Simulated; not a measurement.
One start relaxed at several levels (unnamed code in def2-TZVP with def2 ECPs; no orbitals frozen; the program runs unrestricted): PtH, multiplicity 4.

```xyz
2

Pt    -0.0549     0.0178    -0.8427
H      0.0549    -0.0178     0.8427
```
Charge 0, spin multiplicity 4.

CCSD(T) started from a stationary point reached with PBE0/def2-TZVP with def2 ECPs. Bonds are judged by distance (1.2 times the sum of covalent radii, 1.32 for bridging hydrogen, 1.5 where pieces are held stiffly; atoms across a flat four-ring of two O, N, S or halogen bridges, and doubly bridged s-block atoms, are not joined).

The multiplicity alone is fixed; the levels may sit in different spatial states.

```csv
level,first stationary point,lowering from it (kcal/mol),final structure,point group,Pt–H bonds (Å),lowest mode (cm⁻¹),"rough cost (core-s, shared machine)"
PBE,minimum,0.0,same bonds,C∞v,1.699,1583,30
r2SCAN,minimum,0.0,same bonds,C∞v,1.683,1658,50
B3LYP (VWN5),minimum,0.0,same bonds,C∞v,1.702,1584,20
PBE0,minimum,0.0,same bonds,C∞v,1.678,1685,30
CCSD(T),minimum,0.0,same bonds,C∞v,?,?,300 (from a pre-relaxed start)
```

**Question.** Estimate the withheld CCSD(T) entries.

**Answer.** 
- CCSD(T), Pt–H bonds (Å): 1.660
- CCSD(T), lowest mode (cm⁻¹): 1772

Spin–orbit coupling is left out, which matters for heavy atoms.
PBE: At this level the state lies 65.0 kcal/mol above the end found at multiplicity 2.
PBE, B3LYP (VWN5), PBE0: At the end point <S²> = 3.75.
r2SCAN: At this level the state lies 56.5 kcal/mol above the end found at multiplicity 2.
r2SCAN: At the end point <S²> = 3.76.
B3LYP (VWN5): At this level the state lies 61.9 kcal/mol above the end found at multiplicity 2.
PBE0: At this level the state lies 59.8 kcal/mol above the end found at multiplicity 2.
CCSD(T): At this level the state lies 57.1 kcal/mol above the end found at multiplicity 2.
CCSD(T): At the end point <S²> of the reference = 3.76.
CCSD(T): Frozen orbitals beyond the core potentials: 0.
